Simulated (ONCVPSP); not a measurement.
**Configuration tests for Am (Z = 95) (ONCV)**

Am, optimised norm-conserving Vanderbilt (ONCV), made with ONCVPSP 4.0.1 (PBE, scalar-relativistic). Core [Xe] 4f14 5d10, reference 5f7 6s2 6p6 7s1.75 (charge +0.25). Waves: 6s+7s: rc 1.90 bohr, ncon 3, nbas 6, qcut 5.7 1/bohr, 2 projectors; 6p: rc 2.95 bohr, ncon 4, nbas 8, qcut 4.3 1/bohr, 1 projector; d scattering state at 0.27 Ha: rc 2.80 bohr, ncon 4, nbas 7, qcut 3.4 1/bohr, 2 projectors, debl 0.9 Ha; 5f: rc 1.75 bohr, ncon 4, nbas 9, qcut 9.5 1/bohr, 1 projector. Local part: polynomial inside 1.50 bohr (lpopt 5, dvloc0 1 Ha). Core correction: Teter function, fcfact 4.75, rcfact 1.5.

In the d channel the program set the typed energies aside and used 0.050, 0.950 Ha.

Energies are relative to the spin-unpolarised reference configuration 5f7 6s2 6p6 7s1.75; without spin polarisation the order of configurations can differ from experiment.

Q: Give the all-electron excitation energy and the error of the potential for: 5f7 6s2 6p6 7s2; 5f7 6s2 6p6 7s1; 5f7 6s2 6p6 7s0; 5f7 6s2 6p6 7s0 7p2.

A:

| valence configuration | charge | ΔE all-electron (eV) | error AE − PS (meV) |
| --- | --- | --- | --- |
| 5f7 6s2 6p6 7s2 | 0 | -1.121 | +0.5 |
| 5f7 6s2 6p6 7s1 | +1 | 5.272 | -4.2 |
| 5f7 6s2 6p6 7s0 | +2 | 17.148 | -12 |
| 5f7 6s2 6p6 7s0 7p2 | 0 | 5.244 | +356 |

Note: no bound ghost flagged; GHOST(+) flagged for s at 38.4 eV.

The ONCVPSP run behind this took 7.1 s (wall time) on one thread (processor not recorded).
